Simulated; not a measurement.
Reaction (ligand exchange at the Si–O bond): `CO[SiH](O)F` + NH₃ → `N[SiH](O)F` + CH₃OH

Gas-phase electronic energies from the program, PBE0-D4/def2-TZVP geometries. CCSD(T)/CBS is the MP2 limit (def2-TZVPP, def2-QZVPP) plus CCSD(T) − MP2 in def2-TZVPP, frozen cores. This one scheme is used for every species. Each species was taken in one conformer, which may not be the lowest.

```json
{"level": "HF/def2-TZVPP", "ΔE (kJ/mol)": "51.2"}
{"level": "CCSD/def2-TZVPP", "ΔE (kJ/mol)": "48.8"}
{"level": "MP2/def2-QZVPP", "ΔE (kJ/mol)": "48.4"}
{"level": "HF/CBS(def2)", "ΔE (kJ/mol)": "52.0"}
```

Problem. What does CCSD(T)/CBS give? (Best estimate.)

Solution. The calculation gave: +47.9 kJ/mol. The listed levels differ from it by 3.3, 0.9, 0.5, 4.1 kJ/mol.

Problem. What do rigid-rotor, harmonic-oscillator terms from PBE0-D4/def2-TZVP frequencies (298.15 K, 1 bar) make of the CCSD(T)/CBS value? (Best estimate.)

Solution. Computed: ΔZPE = +1.5 kJ/mol, ΔH = +46.9 kJ/mol, ΔS = 5 J/(mol·K), ΔG = +45.5 kJ/mol.

Largest T1 diagnostic among the species: 0.011.

Leaving LDA and LC-ωPBE aside and taking each functional with its dispersion term where it has one, the values, not all of them listed here, spread over 7.5 kJ/mol, from revPBE-D4 to BHLYP-D4.

CCSD(T)/CBS has its own doubt, a few kJ/mol and more with outer-core shells, so smaller differences from it don't rank the levels.

Wall-clock times of runs on species here (4 to 10 atoms): LC-wPBE/def2-TZVPP single point (2 runs), 0.75 to 2 s each on 2 threads; PBE0-D4/def2-TZVP vibrational analysis (4 runs), 7.5 s to 1.8 min each on 2 to 4 threads. The processor was AMD EPYC 7R13 (where recorded). Some hosts were shared, so the times are rough. The program was a development build.
